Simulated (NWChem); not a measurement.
|  | SMILES | formula | geometry optimised at |
|---|---|---|---|
| A | [O]=[Mo]([F])([F])=[S] | MoSOF2 | PBE0/def2-SVP |
| B | Cl[SiH]1COC1 | C2H5ClOSi | PBE0/def2-SVP |
| C | [CH3][Sn][Br] | CH3BrSn, singlet | PBE0/def2-SVP |
| D | [SiH2]1C=NC=C1 | C3H5NSi | PBE0/def2-SVP |

Rank by dipole moment, lowest first, as NWChem gives it at PBE/def2-SVP; def2 core potentials past Kr. Flexible species stand in one conformer each, which need not be the lowest.

B (0.32 D), A (0.70 D), D (1.42 D), C (2.59 D)
